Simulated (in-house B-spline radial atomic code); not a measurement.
Radial electron density of the mendelevium ion Md⁸⁺, [Rn] 5f7. Method: Dirac-Kohn-Sham B97-1, spherical fractional occupations, exact exchange averaged over the configuration, Fermi nucleus of rms radius 5.89206 fm. Calculated with an all-electron radial atomic-structure program (B-spline basis).

Columns: r (bohr), 4πr²n(r) (electrons per bohr), bar.

```
0.000198    4.466 #
0.000246    6.157 #
0.000304    8.328 ##
0.000377    11.21 ##
0.000468    14.99 ###
 0.00058    19.82 ####
 0.00072    26.05 ######
0.000892    33.84 #######
 0.00111    43.75 ##########
 0.00137    55.38 ############
  0.0017    69.55 ###############
 0.00211    85.91 ###################
 0.00261    103.7 #######################
 0.00324    122.4 ###########################
 0.00402    140.3 ###############################
 0.00498    154.9 ##################################
 0.00618    164.3 ####################################
 0.00766    166.4 #####################################
  0.0095    161.2 ####################################
  0.0118    151.7 #################################
  0.0146    144.3 ################################
  0.0181    146.3 ################################
  0.0225    161.6 ####################################
  0.0278    183.9 #########################################
  0.0345    199.3 ############################################
  0.0428    194.1 ###########################################
  0.0531    173.6 ######################################
  0.0658    163.5 ####################################
  0.0816    179.9 ########################################
   0.101    198.4 ############################################
   0.125    181.4 ########################################
   0.156    140.2 ###############################
   0.193    131.3 #############################
   0.239    148.3 #################################
   0.296    133.9 ##############################
   0.368     85.9 ###################
   0.456    57.23 #############
   0.565    52.65 ############
   0.701    44.43 ##########
   0.869    30.53 #######
    1.08    20.03 ####
    1.34    12.14 ###
    1.66    5.405 #
    2.05    1.524 
    2.55   0.2239 
    3.16  0.01597 
    3.91 0.0004674 
    4.85 4.156e-06
```

On this grid the curve has 4 maxima, near 0.00766, 0.0345, 0.101, 0.239 bohr.

The 6p3/2 radial function P(r) = rR(r), positive near the nucleus, with its small component Q(r) (sign convention: Q ≈ (P' + κP/r)/2c):

```json
{"r (bohr)": "0.00072", "P": "0.00117", "Q": "-0.0002305"}
{"r (bohr)": "0.00111", "P": "0.002563", "Q": "-0.0004976"}
{"r (bohr)": "0.0017", "P": "0.005489", "Q": "-0.001061"}
{"r (bohr)": "0.00261", "P": "0.01161", "Q": "-0.002248"}
{"r (bohr)": "0.00402", "P": "0.02406", "Q": "-0.004687"}
{"r (bohr)": "0.00618", "P": "0.0477", "Q": "-0.009404"}
{"r (bohr)": "0.0095", "P": "0.08859", "Q": "-0.01785"}
{"r (bohr)": "0.0146", "P": "0.1479", "Q": "-0.03109"}
{"r (bohr)": "0.0225", "P": "0.2054", "Q": "-0.04729"}
{"r (bohr)": "0.0345", "P": "0.1945", "Q": "-0.05673"}
{"r (bohr)": "0.0531", "P": "0.02576", "Q": "-0.04253"}
{"r (bohr)": "0.0816", "P": "-0.2391", "Q": "0.0002589"}
{"r (bohr)": "0.125", "P": "-0.2128", "Q": "0.03301"}
{"r (bohr)": "0.193", "P": "0.2718", "Q": "0.009765"}
{"r (bohr)": "0.296", "P": "0.2701", "Q": "-0.02259"}
{"r (bohr)": "0.456", "P": "-0.4896", "Q": "-0.00224"}
{"r (bohr)": "0.701", "P": "-0.2121", "Q": "0.01499"}
{"r (bohr)": "1.08", "P": "0.8916", "Q": "-0.0005939"}
{"r (bohr)": "1.66", "P": "0.8397", "Q": "-0.006924"}
{"r (bohr)": "2.55", "P": "0.2051", "Q": "-0.002037"}
{"r (bohr)": "3.91", "P": "0.01015", "Q": "-0.0001078"}
```

Time and hardware: the run behind this needed 5 s (wall time) on one thread (processor not recorded).
